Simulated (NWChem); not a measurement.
|  | SMILES | formula | geometry optimised at |
|---|---|---|---|
| A | C(/C#C)=C/Cl | C4H3Cl | PBE0/def2-SVP |
| B | [Br][Ge]([F])([F])[Cl] | GeBrClF2 | PBE0/def2-SVP |
| C | C(=C=C(Cl)C)F | C4H4ClF | PBE-D3(BJ)/def2-SVP |
| D | [SH][Zn][SH] | ZnH2S2 | PBE0/def2-SVP |

### Question
Rank by dipole moment, lowest first, as NWChem gives it at B3LYP/aug-cc-pVDZ. Flexible species stand in one conformer each, which need not be the lowest.

### Answer
D (0.88 D), A (1.14 D), B (1.55 D), C (2.10 D)
